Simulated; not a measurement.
Values are calculated unless marked as measured or tabulated.
Question: Cn, 112 electrons, occupied as [Rn] 5f14 6d10 7s2 (a chosen configuration; the ground configuration is not known). Level of theory: scalar-relativistic Kohn-Sham, AM05, spin-polarised, spherical densities, finite nucleus; Fermi nuclear charge, rms radius 6.07 fm (estimated from 0.836 A^(1/3) + 0.57 fm) (a radial shooting solver on a logarithmic mesh with Libxc functionals). Some entries of the table are withheld. Estimate them.

orbital  occ.  eigenvalue (Ry)  <1/r> (bohr^-1)  <r^2> (bohr^2)
1s          2        -14112.98            186.9       0.0001408
2s          2        -2872.604            44.14        0.002046
2p          6        -2159.419            31.37             (1)
3s          2              (2)            15.72         0.01333
3p          6        -579.0862            12.28         0.01601
3d         10        -463.3573            11.04         0.01369
4s          2        -219.1790            6.874         0.05954
4p          6        -157.6169            5.578         0.07551
4d         10        -113.6128            4.988         0.08146
4f         14        -72.72246            4.628             (3)
5s          2        -56.50012            3.260          0.2294
5p          6        -35.96973            2.660          0.3088
5d         10        -19.95627            2.270          0.3970
6s          2         -9.98296            1.478          0.9568
5f         14         -5.32725            1.829             (4)
6p          6         -4.49959            1.130           1.523
7s          2         -0.68155           0.5198           6.829
6d         10              (5)           0.7456           3.599

Answer: 
(1) 2p <r^2> (bohr^2): 0.002132
(2) 3s eigenvalue (Ry): -769.3350
(3) 4f <r^2> (bohr^2): 0.07363
(4) 5f <r^2> (bohr^2): 0.5857
(5) 6d eigenvalue (Ry): -0.59498

The calculation behind this took 0.38 s on one thread (processor not recorded).
